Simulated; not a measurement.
Problem. Charge is removed step by step from the 5d up level of Ta, starting from [Xe] 4f14 5d(up 3, down 0) 6s2. All-electron calculation, scalar-relativistic Kohn-Sham, r2SCAN, spin-polarised, spherical densities, finite nucleus; meta-GGA in the generalised Kohn-Sham scheme; Fermi nuclear charge, rms radius 5.3507 fm. Program: a radial shooting solver on a logarithmic mesh with Libxc functionals. At the starting occupation the eigenvalue is -4.432 eV. Estimate the energy to remove one whole electron from this level, the eigenvalue at the end, and how far E(n) bends from a straight line.

Solution. Delta-SCF 8.508 eV; final eigenvalue -12.869 eV; the deviation from the straight line is -1.056 eV at 0.5 electron removed, the largest on the grid computed. Slater's transition state (half an electron removed) gives 8.436 eV. Integrating minus the eigenvalue over the occupation (Janak's theorem) gives 8.507 eV. In this scalar-relativistic scheme the density is built from large components alone, so the theorem holds only approximately. The mean slope of the eigenvalue, de/dn, is 8.44 eV per electron.

Timing: 11 timed runs behind this took 0.36 to 0.39 s of wall time each (median 0.38 s), on one thread (processor not recorded).
